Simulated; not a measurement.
Ionisation ladder of terbium, from Tb XXIII to Tb XLIV. Each ion is in the ground configuration listed by NIST, and IE = E(next ion) - E(this ion). Method: Dirac Kohn-Sham, BLYP, spin-unpolarised, spherical densities, finite nucleus; open shells fill j = l - 1/2 first; Fermi nuclear charge, rms radius 5.06 fm; computed with a radial shooting solver on a logarithmic mesh with Libxc functionals.

| species | configuration | E (hartree) | IE, Delta-SCF (eV) | -e(HOMO) (eV) | HOMO | <r> HOMO (bohr) | IE, NIST (eV) | kind | error (eV) |
|---|---|---|---|---|---|---|---|---|---|
| Tb XXIII | [Kr] 4d7 | -11520.2404 | 733.20 | 712.89 | 4d5/2 | 0.551 | 732 | theory | +1.2 |
| Tb XXIV | [Kr] 4d6 | -11493.2958 | 774.22 | 753.61 | 4d5/2 | 0.545 | 772 | theory | +2.2 |
| Tb XXV | [Kr] 4d5 | -11464.8436 | 815.87 | 794.95 | 4d5/2 | 0.539 | 816 | theory | -0.1 |
| Tb XXVI | [Kr] 4d4 | -11434.8609 | 867.25 | 845.80 | 4d3/2 | 0.527 | 866 | theory | +1.3 |
| Tb XXVII | [Kr] 4d3 | -11402.9900 | 910.56 | 888.81 | 4d3/2 | 0.522 | 909 | theory | +1.6 |
| Tb XXVIII | [Kr] 4d2 | -11369.5276 | 954.46 | 932.41 | 4d3/2 | 0.517 | 954 | theory | +0.5 |
| Tb XXIX | [Kr] 4d1 | -11334.4519 | 998.93 | 976.60 | 4d3/2 | 0.512 | 997 | theory | +1.9 |
| Tb XXX | [Kr] | -11297.7418 | 1167.3 | 1145.0 | 4p3/2 | 0.512 | 1165 | theory | +2.3 |
| Tb XXXI | [Ar] 3d10 4s2 4p5 | -11254.8446 | 1212.2 | 1189.7 | 4p3/2 | 0.508 | 1208 | theory | +4.2 |
| Tb XXXII | [Ar] 3d10 4s2 4p4 | -11210.2978 | 1257.4 | 1234.7 | 4p3/2 | 0.504 | 1256 | theory | +1.4 |
| Tb XXXIII | [Ar] 3d10 4s2 4p3 | -11164.0895 | 1302.9 | 1280.1 | 4p3/2 | 0.501 | 1301 | theory | +1.9 |
| Tb XXXIV | [Ar] 3d10 4s2 4p2 | -11116.2094 | 1399.2 | 1375.4 | 4p1/2 | 0.479 | 1393 | theory | +6.2 |
| Tb XXXV | [Ar] 3d10 4s2 4p1 | -11064.7907 | 1446.9 | 1423.0 | 4p1/2 | 0.476 | 1443 | theory | +3.9 |
| Tb XXXVI | [Ar] 3d10 4s2 | -11011.6195 | 1569.2 | 1545.5 | 4s1/2 | 0.474 | 1559 | theory | +10.2 |
| Tb XXXVII | [Ar] 3d10 4s1 | -10953.9526 | 1616.8 | 1592.9 | 4s1/2 | 0.472 | 1610 | semi-emp. | +6.4 |
| Tb XXXVIII | [Ar] 3d10 | -10894.5364 | 2750.4 | 2697.2 | 3d5/2 | 0.211 | 2750 | theory | +0.4 |
| Tb XXXIX | [Ar] 3d9 | -10793.4596 | 2857.9 | 2803.9 | 3d5/2 | 0.209 | 2852 | theory | +5.9 |
| Tb XL | [Ar] 3d8 | -10688.4353 | 2966.8 | 2912.1 | 3d5/2 | 0.207 | 2961 | theory | +5.8 |
| Tb XLI | [Ar] 3d7 | -10579.4088 | 3077.1 | 3021.7 | 3d5/2 | 0.205 | 3078 | theory | -0.9 |
| Tb XLII | [Ar] 3d6 | -10466.3262 | 3189.0 | 3132.8 | 3d5/2 | 0.203 | 3189 | theory | 0.0 |
| Tb XLIII | [Ar] 3d5 | -10349.1340 | 3302.2 | 3245.4 | 3d5/2 | 0.202 | 3300 | theory | +2.2 |
| Tb XLIV | [Ar] 3d4 | -10227.7798 | 3459.0 | 3400.5 | 3d3/2 | 0.196 | 3458 | theory | +1.0 |

Reference values: NIST Atomic Spectra Database (exp. = measured, semi-emp. = semi-empirical, theory = theoretical value adopted there). Errors are taken from the NIST values before rounding. The ionisation energy per charge of the ion left behind rises most, in proportion, at Tb XXXVIII ([Ar] 3d10), from 43.697 to 72.380 eV. Spin polarisation and multiplet splitting are left out, so open shells lie too high by an amount that depends on their filling.

Beside tabulated values, note that spin-unpolarised runs miss the spin-polarisation part of the exchange energy of open shells.

Time and hardware: 23 timed runs behind this took 0.07 to 0.12 s of wall time each (median 0.09 s), on one thread (processor not recorded).
